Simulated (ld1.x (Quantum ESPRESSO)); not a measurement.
# Scattering properties, PAW potential for cadmium

```json
{
  "Element": "cadmium (Cd)",
  "Generator": "ld1.x (Quantum ESPRESSO) 7.5",
  "Type": "PAW",
  "Functional": "LDA (PZ)",
  "Relativity": "scalar-relativistic",
  "Frozen core": "[Kr]",
  "Valence charge": "12",
  "Reference configuration": "4d10 5s2 5p0",
  "Partial waves": "5s (bound): rcut 2.15, rcutus 2.60 bohr; 5s channel at -0.05 Ry: rcut 2.15, rcutus 2.60 bohr; 5p (bound, empty): rcut 3.00, rcutus 3.75 bohr; 5p channel at 0.35 Ry: rcut 3.00, rcutus 3.75 bohr; 4d (bound): rcut 1.95, rcutus 2.10 bohr; 4d channel at 2.8 Ry: rcut 1.95, rcutus 2.10 bohr; 4f channel at 0.05 Ry: rcut 3.25, rcutus 4.10 bohr",
  "Local potential": "all-electron potential smoothed inside 3.15 bohr (lloc = -2)",
  "Core correction": "Bessel-smoothed model core, default radius (core density twice the valence density)",
  "Augmentation charge": "BESSEL, radius 1.50 bohr"
}
```

The phase is arctan(r·u′/u) with u = r·R(r), unwrapped; energies in Ry, scanned from -3 to 5 Ry. A pole is an energy at which the radial function vanishes at the test radius. The pseudo phase is shifted by a multiple of π to meet the all-electron one at the reference energy, and phase errors are pseudo minus all-electron; the curves can meet again beyond the range given. Levels narrower than the energy grid can be missing from the lists of poles. n/a: not evaluated, since a narrow level or a reset projector energy made the automatic matching unsafe.

**Question.** For each channel, where are the poles, and over which energies does the pseudopotential scatter like the atom?

**Answer.**

```
channel  radius (bohr)  reference energy (Ry)  poles, all-electron  poles, pseudo  unbroken range about the reference energy with phases within 0.05 rad  phase error 1 Ry above the reference energy (rad)
      s           4.47                  -0.44          -0.29, 1.99    -0.29, 2.00                                                              below 3.4                                             -0.000
      p           4.47                  -0.10           0.27, 2.65     0.27, 2.49                                                              below 1.2                                             -0.002
      d           4.47                  -0.87           1.21, 3.91     1.25, 3.97                                                                    n/a                                                n/a
      f           4.47                   0.05           1.59, 3.40     1.73, 4.80                                                              below 0.8                                             +0.039
```

Phases in the d channel:

```json
{"E (Ry)": "-3.00", "all-electron": "1.443", "pseudo": "1.443"}
{"E (Ry)": "-2.76", "all-electron": "1.438", "pseudo": "1.438"}
{"E (Ry)": "-2.52", "all-electron": "1.432", "pseudo": "1.432"}
{"E (Ry)": "-2.28", "all-electron": "1.425", "pseudo": "1.425"}
{"E (Ry)": "-2.04", "all-electron": "1.417", "pseudo": "1.417"}
{"E (Ry)": "-1.80", "all-electron": "1.407", "pseudo": "1.407"}
{"E (Ry)": "-1.56", "all-electron": "1.396", "pseudo": "1.396"}
{"E (Ry)": "-1.32", "all-electron": "1.381", "pseudo": "1.381"}
{"E (Ry)": "-1.08", "all-electron": "1.359", "pseudo": "1.359"}
{"E (Ry)": "-0.84", "all-electron": "-1.753", "pseudo": "-1.752"}
{"E (Ry)": "-0.60", "all-electron": "-1.825", "pseudo": "-1.823"}
{"E (Ry)": "-0.36", "all-electron": "-1.878", "pseudo": "-1.876"}
{"E (Ry)": "-0.12", "all-electron": "-1.971", "pseudo": "-1.965"}
{"E (Ry)": "0.12", "all-electron": "-2.189", "pseudo": "-2.167"}
{"E (Ry)": "0.36", "all-electron": "-3.006", "pseudo": "-2.889"}
{"E (Ry)": "0.60", "all-electron": "-4.204", "pseudo": "-4.136"}
{"E (Ry)": "0.84", "all-electron": "-4.536", "pseudo": "-4.511"}
{"E (Ry)": "1.08", "all-electron": "-4.665", "pseudo": "-4.651"}
{"E (Ry)": "1.32", "all-electron": "-4.745", "pseudo": "-4.733"}
{"E (Ry)": "1.56", "all-electron": "-4.813", "pseudo": "-4.802"}
{"E (Ry)": "1.80", "all-electron": "-4.895", "pseudo": "-4.883"}
{"E (Ry)": "2.04", "all-electron": "-5.041", "pseudo": "-5.025"}
{"E (Ry)": "2.28", "all-electron": "-5.518", "pseudo": "-5.483"}
{"E (Ry)": "2.52", "all-electron": "-7.050", "pseudo": "-7.038"}
{"E (Ry)": "2.76", "all-electron": "-7.547", "pseudo": "-7.546"}
{"E (Ry)": "3.00", "all-electron": "-7.689", "pseudo": "-7.688"}
{"E (Ry)": "3.24", "all-electron": "-7.757", "pseudo": "-7.756"}
{"E (Ry)": "3.48", "all-electron": "-7.800", "pseudo": "-7.798"}
{"E (Ry)": "3.72", "all-electron": "-7.832", "pseudo": "-7.828"}
{"E (Ry)": "3.96", "all-electron": "-7.859", "pseudo": "-7.853"}
{"E (Ry)": "4.20", "all-electron": "-7.884", "pseudo": "-7.875"}
{"E (Ry)": "4.44", "all-electron": "-7.910", "pseudo": "-7.896"}
{"E (Ry)": "4.68", "all-electron": "-7.940", "pseudo": "-7.919"}
{"E (Ry)": "4.92", "all-electron": "-7.981", "pseudo": "-7.946"}
```

Run time: the run behind this took 2.5 s (wall time) on one thread (processor not recorded).
